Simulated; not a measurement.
`CN(C)c1cc(F)c(-c2cc(F)c(-c3cc(F)c(-c4cc(F)c(C#N)s4)s3)s2)s1`. The state is a singlet with charge 0. Geometry PBE-D4/def2-SVP; atoms count from 1.

```xyz
39

C    -5.330    5.376    0.673
N    -3.958    5.251    1.127
C    -3.472    6.099    2.198
C    -3.270    4.116    0.796
C    -3.664    3.079   -0.054
C    -2.648    2.102   -0.168
F    -2.791    1.012   -0.936
C    -1.485    2.323    0.567
C    -0.299    1.528    0.667
C     0.864    1.797    1.394
C     1.824    0.774    1.256
F     3.017    0.826    1.869
C     1.452   -0.296    0.437
C     2.205   -1.471    0.109
C     3.500   -1.817    0.507
C     3.895   -3.062   -0.022
F     5.101   -3.593    0.230
C     2.950   -3.713   -0.823
C     3.060   -4.982   -1.484
C     4.158   -5.850   -1.511
C     3.891   -7.012   -2.264
F     4.784   -7.985   -2.434
C     2.612   -7.071   -2.827
C     2.065   -8.096   -3.622
N     1.604   -8.953   -4.286
S     1.713   -5.626   -2.402
S     1.509   -2.716   -0.915
S    -0.167   -0.007   -0.181
S    -1.663    3.833    1.460
H    -5.391    5.214   -0.423
H    -5.693    6.398    0.886
H    -6.014    4.646    1.167
H    -3.618    5.651    3.210
H    -2.386    6.296    2.064
H    -3.995    7.073    2.164
H    -4.627    3.008   -0.571
H     1.024    2.696    2.002
H     4.133   -1.196    1.150
H     5.111   -5.651   -1.008
```

Single mean-field runs in def2-TZVP are fitted with def2-universal-jkfit.

(1) Estimate the Mulliken populations of the heavy atoms from the PBE0/def2-TZVP orbitals of the program.

(2) And the Mayer bond orders between heavy atoms (over 0.3)?

## Answers

(1) 
```csv
atom,charge (e)
C1,-0.32
N2,-0.04
C3,-0.32
C4,0.13
C5,-0.32
C6,0.27
F7,-0.18
C8,-0.15
C9,0.13
C10,-0.27
C11,0.30
F12,-0.19
C13,-0.09
C14,0.13
C15,-0.34
C16,0.33
F17,-0.19
C18,-0.04
C19,0.09
C20,-0.34
C21,0.29
F22,-0.16
C23,0.08
C24,-0.30
N25,-0.02
S26,0.07
S27,0.00
S28,0.01
S29,-0.03
```
Mulliken values depend strongly on the basis.

(2) C1–N2 0.96 (1.45 Å); N2–C3 0.97 (1.45 Å); N2–C4 1.23 (1.37 Å); C4–C5 1.43 (1.40 Å); C4–S29 1.19 (1.76 Å); C5–C6 1.37 (1.41 Å); C6–F7 1.05 (1.34 Å); C6–C8 1.36 (1.39 Å); C8–C9 1.03 (1.43 Å); C8–S29 1.20 (1.76 Å); C9–C10 1.37 (1.40 Å); C9–S28 1.26 (1.76 Å); C10–C11 1.38 (1.41 Å); C11–F12 1.04 (1.34 Å); C11–C13 1.37 (1.40 Å); C13–C14 1.01 (1.43 Å); C13–S28 1.21 (1.76 Å); C14–C15 1.43 (1.40 Å); C14–S27 1.27 (1.76 Å); C15–C16 1.34 (1.41 Å); C16–F17 1.04 (1.34 Å); C16–C18 1.38 (1.40 Å); C18–C19 1.00 (1.44 Å); C18–S27 1.21 (1.75 Å); C19–C20 1.44 (1.40 Å); C19–S26 1.31 (1.75 Å); C20–C21 1.34 (1.41 Å); C21–F22 1.15 (1.33 Å); C21–C23 1.43 (1.40 Å); C23–C24 0.98 (1.41 Å); C23–S26 1.17 (1.75 Å); C24–N25 3.01 (1.18 Å).
